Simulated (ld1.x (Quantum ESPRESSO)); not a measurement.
## Scattering properties, PAW potential for nitrogen (N)

N, PAW, made with ld1.x (Quantum ESPRESSO) 7.5 (PBEsol, scalar-relativistic). Core [He], reference 2s2 2p1 (charge +2). Waves: 2s (bound): rcut 0.70, rcutus 0.80 bohr; 2s channel at -1.85 Ry: rcut 0.70, rcutus 0.80 bohr; 2p (bound): rcut 1.25, rcutus 1.50 bohr; 2p channel at -2.1 Ry: rcut 1.25, rcutus 1.50 bohr; 3d channel at 0.45 Ry: rcut 1.00, rcutus 1.20 bohr; 3d channel at 0.9 Ry: rcut 1.00, rcutus 1.20 bohr. Local part: all-electron potential smoothed inside 0.88 bohr (lloc = -2). Core correction: a·sin(br)/r model core, default radius (ld1.x builds one for every PAW set, though the input has nlcc=.false.). Augmentation charge: BESSEL, radius 0.65 bohr.

The phase is arctan(r·u′/u) with u = r·R(r), unwrapped; energies in Ry, scanned from -6 to 5 Ry. A pole is an energy at which the radial function vanishes at the test radius. The pseudo phase is shifted by a multiple of π to meet the all-electron one at the reference energy, and phase errors are pseudo minus all-electron; the curves can meet again beyond the range given. Levels narrower than the energy grid can be missing from the lists of poles.

| channel | radius (bohr) | reference energy (Ry) | poles, all-electron | poles, pseudo | unbroken range about the reference energy with phases within 0.05 rad | phase error 1 Ry above the reference energy (rad) |
| --- | --- | --- | --- | --- | --- | --- |
| s | 1.65 | -3.60 | -2.10 | -2.10 | the whole range | +0.000 |
| p | 1.65 | -2.75 | -1.55 | -1.55 | below 3.1 | -0.000 |
| d | 1.65 | 0.45 | none | none | the whole range | -0.000 |

Phases in the p channel:

```json
{"E (Ry)": "-6.00", "all-electron": "1.217", "pseudo": "1.217"}
{"E (Ry)": "-5.74", "all-electron": "1.198", "pseudo": "1.198"}
{"E (Ry)": "-5.48", "all-electron": "1.176", "pseudo": "1.176"}
{"E (Ry)": "-5.22", "all-electron": "1.148", "pseudo": "1.148"}
{"E (Ry)": "-4.96", "all-electron": "1.114", "pseudo": "1.114"}
{"E (Ry)": "-4.70", "all-electron": "1.070", "pseudo": "1.070"}
{"E (Ry)": "-4.44", "all-electron": "1.012", "pseudo": "1.012"}
{"E (Ry)": "-4.18", "all-electron": "0.929", "pseudo": "0.929"}
{"E (Ry)": "-3.92", "all-electron": "0.805", "pseudo": "0.805"}
{"E (Ry)": "-3.66", "all-electron": "0.603", "pseudo": "0.603"}
{"E (Ry)": "-3.40", "all-electron": "0.257", "pseudo": "0.257"}
{"E (Ry)": "-3.14", "all-electron": "-0.266", "pseudo": "-0.266"}
{"E (Ry)": "-2.88", "all-electron": "-0.777", "pseudo": "-0.777"}
{"E (Ry)": "-2.62", "all-electron": "-1.106", "pseudo": "-1.106"}
{"E (Ry)": "-2.36", "all-electron": "-1.299", "pseudo": "-1.299"}
{"E (Ry)": "-2.10", "all-electron": "-1.421", "pseudo": "-1.421"}
{"E (Ry)": "-1.84", "all-electron": "-1.504", "pseudo": "-1.504"}
{"E (Ry)": "-1.58", "all-electron": "-1.566", "pseudo": "-1.566"}
{"E (Ry)": "-1.32", "all-electron": "-1.614", "pseudo": "-1.614"}
{"E (Ry)": "-1.06", "all-electron": "-1.654", "pseudo": "-1.654"}
{"E (Ry)": "-0.80", "all-electron": "-1.689", "pseudo": "-1.690"}
{"E (Ry)": "-0.54", "all-electron": "-1.721", "pseudo": "-1.721"}
{"E (Ry)": "-0.28", "all-electron": "-1.751", "pseudo": "-1.752"}
{"E (Ry)": "-0.02", "all-electron": "-1.781", "pseudo": "-1.781"}
{"E (Ry)": "0.24", "all-electron": "-1.810", "pseudo": "-1.811"}
{"E (Ry)": "0.50", "all-electron": "-1.841", "pseudo": "-1.842"}
{"E (Ry)": "0.76", "all-electron": "-1.874", "pseudo": "-1.875"}
{"E (Ry)": "1.02", "all-electron": "-1.911", "pseudo": "-1.912"}
{"E (Ry)": "1.28", "all-electron": "-1.951", "pseudo": "-1.954"}
{"E (Ry)": "1.54", "all-electron": "-1.999", "pseudo": "-2.002"}
{"E (Ry)": "1.80", "all-electron": "-2.054", "pseudo": "-2.060"}
{"E (Ry)": "2.06", "all-electron": "-2.122", "pseudo": "-2.131"}
{"E (Ry)": "2.32", "all-electron": "-2.207", "pseudo": "-2.220"}
{"E (Ry)": "2.58", "all-electron": "-2.315", "pseudo": "-2.337"}
{"E (Ry)": "2.84", "all-electron": "-2.456", "pseudo": "-2.490"}
{"E (Ry)": "3.10", "all-electron": "-2.640", "pseudo": "-2.694"}
{"E (Ry)": "3.36", "all-electron": "-2.874", "pseudo": "-2.953"}
{"E (Ry)": "3.62", "all-electron": "-3.148", "pseudo": "-3.249"}
{"E (Ry)": "3.88", "all-electron": "-3.429", "pseudo": "-3.539"}
{"E (Ry)": "4.14", "all-electron": "-3.678", "pseudo": "-3.784"}
{"E (Ry)": "4.40", "all-electron": "-3.878", "pseudo": "-3.973"}
{"E (Ry)": "4.66", "all-electron": "-4.032", "pseudo": "-4.115"}
{"E (Ry)": "4.92", "all-electron": "-4.149", "pseudo": "-4.222"}
```

Timing: the run behind this needed 2.7 s of wall time on one thread (processor not recorded).
